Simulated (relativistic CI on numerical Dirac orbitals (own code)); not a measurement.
## Am⁸¹⁺: sensitivity of the levels to the model

Base calculation: Dirac-Coulomb-Breit CI, orbitals from a KLI potential per configuration, a model potential for QED, unscaled Slater integrals.

CI space (outside the closed core [Ne]): 3s²3p², 3s²3p3d, 3s3p³, 3s²3d², 3p⁴, 3s3p²3d, 3p²3d², 3s3p3d², 3p³3d, 3s²3d4s, 3s²3d4p, 3s²3p4s, 3s3p3d4s, 3p³4s, 3s²3p4p, 3s3p3d4p. Levels of other configurations are missing.

Variants: (1) P86 correlation estimate; (2) QED terms removed. Shifts of the energy above 3s²3p² ³P0, in eV, for the lowest level and the first level of each name with at least 55 % of one term (blank where a level changes its place among those of its configuration and J or its character, or is not in the variant):

| Level | Base | Δ(1) | Δ(2) |
| --- | --- | --- | --- |
| 3s²3p² ³P0 | 0.00 | 0.00 | 0.00 |
| 3s²3p² ³P1 | 1216.27 | 0.00 | -0.26 |
| 3s²3p² ¹D2 | 1228.21 | 0.00 | -0.24 |
| 3s²3p3d ³F°2 | 1517.75 | +0.19 | +2.93 |
| 3s²3p² ³P2 | 2455.83 | 0.00 | -0.37 |
| 3s²3p² ¹S0 | 2483.87 | 0.00 | -0.35 |
| 3s3p³ ³D°3 | 2702.55 | +0.12 | +10.42 |
| 3s3p³ ³P°0 | 2713.77 | +0.13 | +9.01 |
| 3s²3p3d ³P°0 | 2802.32 | +0.17 | +4.46 |
| 3s3p²3d ⁵D0 | 2966.82 | +0.29 | +13.87 |
| 3s²3p3d ³F°4 | 3010.54 | +0.19 | +2.00 |
| 3s²3p3d ³D°3 | 3052.67 | +0.19 | +2.12 |
| 3s²3p3d ¹P°1 | 3068.43 | +0.19 | +2.11 |
| 3s3p²3d ³G5 | 3255.41 | +0.29 | +13.18 |

At this charge energies of transitions that change n are usually good to better than 1 %, and those within a shell (Δn = 0) to a few per cent.

Ionisation energy from one configuration of each of the two ions, the ground ones as tabulated or assumed: base 12398.6 eV. The NIST ASD value (theoretical) is 12400 ± 160 eV.

LS names give the leading component of a level, which can be under half, so a name can repeat, a term be missing and a line seem to break the LS rules.

Timing: 3 timed runs behind this needed 0.57 to 1 s of wall time each, on one thread (processor not recorded).
